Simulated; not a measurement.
The numbers below are computed, except where a source is named.
Problem. These are the eigenvalues of the occupied orbitals of an atom or ion with whole-number occupations (eV). Level of theory: scalar-relativistic Kohn-Sham, LB94 model potential, spin-polarised, spherical densities, finite nucleus; Fermi nuclear charge, rms radius of each element as measured or else 0.836 A^(1/3) + 0.57 fm (a radial shooting solver on a logarithmic mesh with Libxc functionals).

| orbital | eigenvalue |
|---|---|
| 1s up | -129736.5 |
| 1s down | -129736.2 |
| 2s up | -27737.37 |
| 2s down | -27735.35 |
| 2p up | -23498.47 |
| 2p down | -23495.70 |
| 3s up | -9805.469 |
| 3s down | -9804.346 |
| 3p up | -8624.104 |
| 3p down | -8623.451 |
| 3d up | -7686.655 |
| 3d down | -7685.968 |
| 4s up | -4832.479 |
| 4s down | -4830.596 |
| 4p up | -4388.787 |

Which element is it, and in what charge state? The configuration may be excited. Open shells, if any, are filled with parallel spins first.

Solution. Z = 95, americium, charge +63: Am63+ in [Ar] 3d10 4s2 4p2. The list shows which subshells hold electrons but not how many an open one holds; the 1s level, -4767.7 hartree, gives Z - s = 97.6 by -(Z - s)^2/2, which with screening and relativity narrows Z to a few neighbours, and the depths of the outer levels then fix element, charge and occupations together.

Run time: the run behind this took 0.21 s (wall time) on one thread (processor not recorded).
